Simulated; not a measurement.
Species: He+. Configuration: 1s1. Method: non-relativistic Kohn-Sham, PBE, spin-polarised, spherical densities, point nucleus; open shells are filled with parallel spins first; computed with a radial shooting solver on a logarithmic mesh with Libxc functionals.

Radial electron density D(r) = 4 pi r^2 rho(r):

| r (bohr) | D(r) (e/bohr) |
|---|---|
| 0.03394 | 0.03269 |
| 0.03951 | 0.04331 |
| 0.046 | 0.05718 |
| 0.05355 | 0.07514 |
| 0.06234 | 0.09826 |
| 0.07258 | 0.1277 |
| 0.08449 | 0.1649 |
| 0.09836 | 0.2112 |
| 0.1145 | 0.2680 |
| 0.1333 | 0.3365 |
| 0.1552 | 0.4171 |
| 0.1807 | 0.5095 |
| 0.2103 | 0.6119 |
| 0.2448 | 0.7205 |
| 0.285 | 0.8291 |
| 0.3318 | 0.9291 |
| 0.3863 | 1.010 |
| 0.4497 | 1.058 |
| 0.5236 | 1.065 |
| 0.6095 | 1.021 |
| 0.7096 | 0.9270 |
| 0.826 | 0.7894 |
| 0.9616 | 0.6248 |
| 1.119 | 0.4548 |
| 1.303 | 0.3008 |
| 1.517 | 0.1783 |
| 1.766 | 0.09313 |
| 2.056 | 0.04191 |
| 2.394 | 0.01582 |
| 2.787 | 0.004866 |

D(r) has 1 maximum, at r = 0.495 bohr.

Timing: the calculation behind this took 0.02 s of wall time on one thread (processor not recorded).
